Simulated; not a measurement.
Consider the ligand exchange at a Ti–C bond: `[CH3][Ti]([F])([F])[F]` + ethanol → `CC[O][Ti]([F])([F])[F]` + CH₄.

Gas-phase electronic energies from the program, PBE0-D4/def2-TZVP geometries. CCSD(T)/CBS adds triple-zeta CCSD(T) − MP2 to the extrapolated MP2 energy (def2 sets, frozen cores). This one scheme is used for every species. DFT in def2-TZVPP. For Ti outer-core shells are correlated without core-valence functions, which leaves a few kJ/mol of doubt a bond. Scalar relativity is left out up to krypton. Each species was taken in one conformer, which may not be the lowest.

| level | ΔE (eV) |
| --- | --- |
| r2SCAN-D4 | -1.88 |
| BLYP | -1.89 |

(1) What does CCSD(T)/CBS give? (Estimate.)

Largest T1 diagnostic among the species: 0.022, so the coupled-cluster value is less sure than usual.

Results:

(1) Computed: -1.76 eV. The listed levels differ from it by -0.12, -0.13 eV.

Leaving LDA and LC-ωPBE aside and taking each functional with its dispersion term where it has one, the values, not all of them listed here, spread over 0.19 eV, from BLYP-D4 to ωB97M-V. LDA lies −0.06 eV from PBE without D4. From PBE to PBE0 (25 % exact exchange), in def2-TZVPP and without D4, ΔE moves by +0.06 eV.

CCSD(T)/CBS has its own doubt, a few kJ/mol and more with outer-core shells, so smaller differences from it don't rank the levels.

Wall-clock times of runs on species here: PBE0-D4/def2-TZVP vibrational analysis (4 runs), 1.7 s to 2.6 min each. They ran on 2 to 4 threads of AMD EPYC 7R13 or Intel Xeon Platinum 8488C (where recorded), plus one NVIDIA H100 GPU for one of the runs. Some shared hosts and GPUs; development build.
